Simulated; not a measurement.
Here is a job for the program.
Input:
```yaml
crystal:
  periodic: [false, false, false]
  atoms:
    - {symbol: S, position_ang: [0.00815214, -0.00667796, 0.11475350]}
    - {symbol: H, position_ang: [-0.52580220, 1.06636048, -0.51777110]}
    - {symbol: H, position_ang: [1.09132467, -0.05802782, -0.69808507]}
    - {symbol: H, position_ang: [-0.69595671, -0.90148537, -0.62019990]}
basis:
  gaussian:
    orbitals: cc-pVTZ
total_charge: 1
magnetization: {spin_polarized: false}
correlation: {method: ccsd, diis_vectors: 2}
```

Problem. Estimate the coupled-cluster correlation energy (without the perturbative part) that CCSD/cc-pVTZ run with an electronic-structure code returns for this input.

Solution. -0.2146 Eh

Problem. Estimate the number of basis functions that CCSD/cc-pVTZ returns for this input.

Solution. 76

Problem. Give the total energy at the level CCSD/cc-pVTZ.

Solution. -399.2077 Eh

Problem. What MP2 correlation energy does CCSD/cc-pVTZ give?

Solution. -0.1876 Eh

Problem. Estimate the T1 diagnostic that CCSD/cc-pVTZ returns for this input.

Solution. 0.010
